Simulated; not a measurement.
`CC1=CC(C)=[O+][B-](C)(O)O1` + H₂O → `CC1=CC(C)=[O+][B-](O)(O)O1` + CH₄  (formal hydrolysis of a B–C bond)

Calculated with an electronic-structure code (gas phase, PBE0-D4/def2-TZVP geometries, no zero-point term in ΔE). CBS: MP2 limit from def2 TZ/QZ plus the TZ coupled-cluster correction, frozen cores. This one scheme is used for every species. DFT in def2-TZVPP. HSE06 is defined as in plane-wave codes. Each species was taken in one conformer, which may not be the lowest.

`CC1=CC(C)=[O+][B-](C)(O)O1`:

Cartesian coordinates in Å:
```
C -0.488 2.788 -0.176
C -0.272 1.316 -0.168
C -0.970 0.472 0.690
C -0.907 -0.897 0.455
C -1.820 -1.857 1.132
O -0.096 -1.405 -0.387
B 1.099 -0.588 -0.970
C 2.328 -0.657 0.037
O 1.379 -1.034 -2.267
O 0.557 0.874 -1.028
H -1.250 3.095 0.538
H 0.456 3.287 0.059
H -0.775 3.106 -1.181
H -1.672 0.875 1.404
H -2.527 -1.356 1.791
H -2.363 -2.432 0.378
H -1.223 -2.569 1.708
H 2.689 -1.685 0.128
H 3.158 -0.050 -0.333
H 2.077 -0.302 1.042
H 0.621 -0.980 -2.851
```

H₂O:

Z-matrix (Å, degrees):
```
O
H 1 0.960
H 1 0.960 2 105.1
```

`CC1=CC(C)=[O+][B-](O)(O)O1`:

Cartesian coordinates in Å:
```
C -2.031 0.565 -1.762
C -0.886 0.217 -0.879
C -0.873 0.525 0.476
C 0.154 0.010 1.257
C 0.161 0.130 2.739
O 1.137 -0.624 0.748
B 1.456 -0.566 -0.764
O 2.076 -1.751 -1.181
O 2.196 0.601 -1.012
O 0.072 -0.412 -1.438
H -2.859 1.003 -1.207
H -2.370 -0.329 -2.289
H -1.686 1.273 -2.520
H -1.698 1.054 0.929
H 1.023 0.733 3.038
H -0.751 0.587 3.118
H 0.293 -0.859 3.183
H 1.559 -2.536 -1.003
H 3.026 0.381 -1.436
```

CH₄:

Z-matrix (Å, degrees):
```
C
H 1 1.090
H 1 1.090 2 109.5
H 1 1.090 2 109.5 3 -120.0
H 1 1.090 2 109.5 3 120.0
```

Question: Is it downhill or uphill in electronic energy at CCSD(T)/CBS, and by how much? (An estimate is asked.)

Answer: Computed: Downhill: ΔE = -109.6 kJ/mol.

Question: What do these levels give: PBE-D4, r2SCANh-D4, HSE06-D4, BHLYP-D4, CAM-B3LYP-D4, ωB97M-V, PBE, PBE0, CCSD/def2-TZVPP, CCSD(T)/def2-TZVPP, HF/def2-QZVPP, MP2/CBS(def2)? (An estimate is asked.)

Answer: Computed: PBE-D4 -111.4, r2SCANh-D4 -120.4, HSE06-D4 -113.0, BHLYP-D4 -123.0, CAM-B3LYP-D4 -121.6, ωB97M-V -115.8, PBE -115.3, PBE0 -116.3, CCSD/def2-TZVPP -115.4, CCSD(T)/def2-TZVPP -113.4, HF/def2-QZVPP -133.4, MP2/CBS(def2) -107.0 kJ/mol.

Largest T1 diagnostic among the species: 0.016.

Leaving LDA and LC-ωPBE aside and taking each functional with its dispersion term where it has one, the values, not all of them listed here, spread over 15.5 kJ/mol, from BHLYP-D4 to revPBE-D4. At CCSD(T), def2-SVP lies −22.4 kJ/mol from the extrapolated value and def2-TZVPP −3.8 kJ/mol.

Wall-clock times of runs on species here (3 to 21 atoms): PBE0-D4/def2-TZVP vibrational analysis (2 runs), 0.8 to 1.7 s each on 2 threads; PBE-D4/def2-TZVPP single point (4 runs), 0.25 to 13 s each on 2 to 5 threads, plus one NVIDIA H100 GPU for 2 of the runs; r2SCANh-D4/def2-TZVPP single point (4 runs), 0.4 to 13 s each on 2 to 5 threads, plus one NVIDIA H100 GPU for 2 of the runs; CCSD(T)/def2-TZVPP single point (4 runs), 0.3 to 55 s each on 2 to 5 threads, plus one NVIDIA H100 GPU for 2 of the runs. The processor was AMD EPYC 7R13 (where recorded). Some hosts and some GPUs were shared with other jobs. The program was a development build.
